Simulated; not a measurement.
Initial-state core-level shifts of the protactinium ion Pa2+ when its valence configuration changes from [Rn] 5f2 6d1. All-electron calculation, Dirac Kohn-Sham, PBE, spin-unpolarised, spherical densities, point nucleus; open shells are shared between the two j in proportion to 2j + 1. Program: a radial shooting solver on a logarithmic mesh with Libxc functionals. Shifts are changes of the shell-averaged eigenvalues in eV (positive: less bound).

| valence | 3p | 3d | 4f | 5p |
|---|---|---|---|---|
| 5f2 7p1 | -2.798 | -2.805 | -2.786 | -2.771 |
| 5f1 6d1 7s1 | -6.658 | -6.647 | -6.617 | -6.376 |
| 5f1 6d1 7p1 | -7.907 | -7.895 | -7.865 | -7.615 |
| 6d3 | -10.405 | -10.364 | -10.325 | -9.779 |
| 5f3 | +4.245 | +4.229 | +4.242 | +4.113 |
| 6d1 7s2 | -14.223 | -14.199 | -14.098 | -13.477 |
| 5f1.5 6d1.5 | -2.389 | -2.380 | -2.380 | -2.282 |
| 6d1 7p2 | -16.697 | -16.673 | -16.570 | -15.919 |
| 5f1 6d2 | -4.931 | -4.912 | -4.905 | -4.685 |

Timing: 10 timed runs behind this needed 0.23 to 0.27 s of wall time each (median 0.25 s), on one thread (processor not recorded).
